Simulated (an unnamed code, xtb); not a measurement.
Molecule: SOF₂, charge 0, multiplicity 3. SMILES of the parent species: O=S(F)F
Structure (B3LYP-D3(BJ)/def2-TZVP (unnamed code) minimum search):
```xyz
4

O      1.4491     0.0387    -0.1425
S      0.0020     0.0001    -0.0002
F     -0.7002     1.5510    -0.0644
F     -0.5914    -1.5854     0.1914
```
Charge 0, spin multiplicity 3.

Harmonic wavenumbers from GFN2-xTB (xtb, at its own minimum), cm⁻¹: 177, 249, 310, 412, 423, 1160.

Task: Give the harmonic wavenumbers at B3LYP-D3(BJ)/def2-TZVP (unnamed code, finite differences of forces, unscaled).

Result: 171, 274, 385, 508, 529, 1202 cm⁻¹. Zero-point energy 4.4 kcal/mol.

Task: From these and the geometry, give the ideal-gas thermochemistry at 298.15 K and 1 atm (rigid rotor, harmonic oscillator).

Result: Point group C2v, rotational symmetry number 2. Rotational constants 10.12, 5.366, 3.507 GHz. S(trans) 39.27, S(rot) 23.56, S(vib) 6.29, S(elec, spin only) 2.18, S 71.3 cal/(mol K). H(298) - H(0) 3.51 kcal/mol; G - E(el) -13.4 kcal/mol.
